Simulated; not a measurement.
BClF, SMILES `F[B-]Cl` (charge -1, multiplicity 3).

Cartesian coordinates (Å):
SMILES: Cl[B-]F
```xyz
3

F     -1.2980    -0.3286     0.0000
B     -0.2100     0.5398     0.0000
Cl     1.5080    -0.2112     0.0000
```
Charge -1, spin multiplicity 3.

Q: Give the CASSCF energy (for a triplet in this active space, the same as ROHF) and the corrected energy for frozen-core SC-NEVPT2@CASSCF(2e,2o)/aug-cc-pVTZ // B3LYP-D3(BJ)/def2-TZVPD run with an electronic-structure code.

A: 
```json
{
  "CASSCF energy": "-583.6969 Ha",
  "corrected_energy": "-584.2285 Ha"
}
```
